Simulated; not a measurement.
Reaction (ligand exchange at a Ga–C bond): `N[CH](N)[GaH][Cl]` + `BS` → `B[S][GaH][Cl]` + `NCN`

Computed with an electronic-structure code on PBE0-D4/def2-TZVP structures; ΔE is electronic, products minus reactants. CBS: MP2 limit from def2 TZ/QZ plus the TZ coupled-cluster correction, frozen cores. This one scheme is used for every species. DFT in def2-TZVPP. For Ga outer-core shells are correlated without core-valence functions, which leaves a few kJ/mol of doubt a bond. Scalar relativity is left out up to krypton. One conformer a species, not always the lowest. Close contacts that the SMILES don't draw, and that count in the energies: Ga···N 2.12 Å in `N[CH](N)[GaH][Cl]`.

Question: Is it downhill or uphill in electronic energy at CCSD(T)/CBS, and by how much? (Estimate.)

Answer: Computed: Downhill: ΔE = -91.6 kJ/mol.

Question: What do these levels give: PBE0-D4, r2SCANh-D4, r2SCAN0-D4, ωB97X-V, ωB97M-V, r2SCAN0, BHLYP, LC-ωPBE, MP2/def2-TZVPP, MP2/def2-QZVPP, HF/CBS(def2), MP2/CBS(def2)? (Best estimate.)

Answer: Computed: PBE0-D4 -94.0, r2SCANh-D4 -92.4, r2SCAN0-D4 -94.8, ωB97X-V -90.8, ωB97M-V -89.8, r2SCAN0 -95.7, BHLYP -104.1, LC-ωPBE -88.0, MP2/def2-TZVPP -92.3, MP2/def2-QZVPP -93.5, HF/CBS(def2) -119.7, MP2/CBS(def2) -93.9 kJ/mol.

Largest T1 diagnostic among the species: 0.015.

From BLYP to BHLYP (50 % exact exchange), in def2-TZVPP and without D4, ΔE moves by −6.8 kJ/mol. At CCSD(T), def2-SVP lies +5.1 kJ/mol from the extrapolated value and def2-TZVPP +1.6 kJ/mol. In def2-TZVPP, CCSD(T) changes the Hartree–Fock value by +28.6 kJ/mol (the triples alone add +2.6 kJ/mol) and MP2 changes it by +26.3 kJ/mol.

Wall times of runs on species here (5 to 11 atoms): PBE0-D4/def2-TZVPP single point (4 runs), 0.55 to 5.5 s each; r2SCANh-D4/def2-TZVPP single point (4 runs), 0.95 to 9 s each; wB97M-V/def2-TZVPP single point (4 runs), 2.1 to 20 s each; PBE0-D4/def2-TZVP vibrational analysis (4 runs), 8 s to 3.6 min each. They ran on 2 to 4 threads of AMD EPYC 7R13 or Arm Neoverse V1. The hosts were shared, and the program was a development build.
